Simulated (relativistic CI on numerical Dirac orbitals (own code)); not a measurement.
Radial Dirac CI calculation of Sn¹⁵⁺.

Command:

```sh
python run_levels.py task.json out
```

Input:

```
atom Sn  Z=50  charge=15  electrons=35
nucleus A=120  rms_radius_fm=4.6519
hamiltonian dirac-coulomb  breit=on  qed=off  c_scale=1
orbitals kli  potential=per-configuration
slater_scale 1
correlation none
mixing on
grid step=0.0125 r_max=9.3
scf mixing=0.7 start=green max_iterations=150 tolerance=2e-08 node_fill=0.05
configurations
  [Ar] 3d10 4s2 4p5
  [Ar] 3d10 4s 4p6
  [Ar] 3d10 4s2 4p4 4d
end
```

Output:

```
SCF 1: [Ar] 3d10 4s2 4p5
 iter      energy (Ha)   residual   last orbital (Ha)
    1     -6012.179144   4.72e+00    -24.42128
    2     -6094.541164   3.81e-01    -16.11479
    3     -6094.986716   3.02e-02    -15.11618
    4     -6094.991823   6.19e-03    -14.99563
    5     -6094.991936   8.55e-04    -14.98302
    6     -6094.991932   6.64e-05    -14.98411
    7     -6094.991934   4.66e-06    -14.98401
    8     -6094.991934   5.27e-07    -14.98401
    9     -6094.991934   2.83e-10    -14.98401
SCF 2: [Ar] 3d10 4s 4p6
 iter      energy (Ha)   residual   last orbital (Ha)
    1     -6009.585483   4.73e+00    -24.42128
    2     -6092.441862   3.74e-01    -16.05132
    3     -6092.874612   3.04e-02    -15.05680
    4     -6092.879658   6.07e-03    -14.93548
    5     -6092.879755   8.63e-04    -14.92282
    6     -6092.879753   7.08e-05    -14.92396
    7     -6092.879755   4.50e-06    -14.92385
    8     -6092.879755   4.98e-07    -14.92385
    9     -6092.879755   2.93e-10    -14.92385
SCF 3: [Ar] 3d10 4s2 4p4 4d
 iter      energy (Ha)   residual   last orbital (Ha)
    1     -6008.624481   4.73e+00    -21.76057
    2     -6091.760270   3.74e-01    -13.32489
    3     -6092.183598   3.24e-02    -12.40149
    4     -6092.188759   6.03e-03    -12.28914
    5     -6092.188821   8.36e-04    -12.27734
    6     -6092.188826   6.85e-05    -12.27837
    7     -6092.188827   4.54e-06    -12.27827
    8     -6092.188827   5.06e-07    -12.27826
    9     -6092.188827   1.76e-09    -12.27826
orbital energies (Ha): 3s -44.5971  3p1/2 -40.3013  3p3/2 -38.7272  3d3/2 -31.1964  3d5/2 -30.8688  4s -16.9102  4p1/2 -15.3518  4p3/2 -14.9840
configuration averages (Ha): Dirac-Coulomb, Breit, QED
  4s2 4p5                      -6094.991934    4.404667    0.000000
  4s 4p6                       -6092.879755    4.406253    0.000000
  4s2 4p4 4d                   -6092.188827    4.397050    0.000000
levels: no., configuration, term, J, E (cm-1), weight
   1 4s2 4p5                2P*  3/2              0.0  1.00
   2 4s2 4p5                2P*  1/2          78749.4  1.00
   3 4s 4p6                 2S   1/2         418033.7  0.77
   4 4s2 4p4 4d             4D   5/2         534343.5  0.71
   5 4s2 4p4 4d             4D   3/2         534771.3  0.60
   6 4s2 4p4 4d             4D   7/2         541301.8  0.71
   7 4s2 4p4 4d             4D   1/2         543271.2  0.44
   8 4s2 4p4 4d             4F   9/2         561682.4  0.80
   9 4s2 4p4 4d             2F   7/2         567674.5  0.44
  10 4s2 4p4 4d             2D   3/2         581959.0  0.47
  11 4s2 4p4 4d             4P   1/2         591613.7  0.67
  12 4s2 4p4 4d             4D   1/2         598953.3  0.56
  13 4s2 4p4 4d             4F   5/2         604097.2  0.66
  14 4s2 4p4 4d             4F   3/2         607612.9  0.51
lowest total energy -6090.706870 Ha
end: converged
```

Against the reference input this run has: SCF mixing 0.7, QED terms off. The reference run ends at -6087.754984 Ha with Breit and QED terms.
